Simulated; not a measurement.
Values are calculated unless marked as measured or tabulated.
Ionisation ladder of mercury, from Hg LXVII to Hg LXXX. Each ion is in the ground configuration listed by NIST, and IE = E(next ion) - E(this ion), with E = 0 for the bare nucleus. Level of theory: scalar-relativistic Kohn-Sham, PBEsol, spin-polarised, spherical densities, finite nucleus; open shells are filled with parallel spins first (spin-orbit coupling, left out, can overturn this in heavy ions); Fermi nuclear charge, rms radius 5.4648 fm (a radial shooting solver on a logarithmic mesh with Libxc functionals).

| species | configuration | IE, Delta-SCF (eV) | <r> HOMO (bohr) | IE, NIST (eV) | kind | error (eV) |
|---|---|---|---|---|---|---|
| Hg LXVII | [Ne] 3s2 3p2 | 7654.5 | 0.165 | 8010 | theory | -355.5 |
| Hg LXVIII | [Ne] 3s2 3p1 | 7787.7 | 0.164 | 8160 | theory | -372.3 |
| Hg LXIX | [Ne] 3s2 | 8492.3 | 0.166 | 8470 | theory | +22.3 |
| Hg LXX | [Ne] 3s1 | 8639.5 | 0.165 | 8620 | theory | +19.5 |
| Hg LXXI | [Ne] | 19128.5 | 0.0621 | 18550 | theory | +578.5 |
| Hg LXXII | [He] 2s2 2p5 | 19490.0 | 0.0618 | 18910 | theory | +580.0 |
| Hg LXXIII | [He] 2s2 2p4 | 19844.4 | 0.0614 | 19310 | theory | +534.4 |
| Hg LXXIV | [He] 2s2 2p3 | 20325 | 0.0610 | 19680 | theory | +645.4 |
| Hg LXXV | [He] 2s2 2p2 | 20697 | 0.0607 | 22120 | theory | -1423.1 |
| Hg LXXVI | [He] 2s2 2p1 | 21061 | 0.0603 | 22580 | theory | -1519.0 |
| Hg LXXVII | [He] 2s2 | 23222 | 0.0672 | 23170 | theory | +52.4 |
| Hg LXXVIII | [He] 2s1 | 23593 | 0.0670 | 23544.1 | theory | +48.7 |
| Hg LXXIX | [He] | 94448 | 0.0165 | 94124.7 | theory | +323.2 |
| Hg LXXX | 1s1 | 96021 | 0.0164 | 95898.2 | theory | +123.3 |

Reference values: NIST Atomic Spectra Database (exp. = measured, semi-emp. = semi-empirical, theory = theoretical value adopted there). The ionisation energy per charge of the ion left behind rises most, in proportion, at Hg LXXIX ([He]), from 302.47 to 1195.5 eV. Open shells are spherical and high-spin; term and fine-structure splittings are not resolved. Spin-orbit splitting is averaged out at the scalar-relativistic level.

Run times: 14 timed runs behind this needed 0.04 to 0.15 s of wall time each (median 0.08 s), on one thread (processor not recorded).
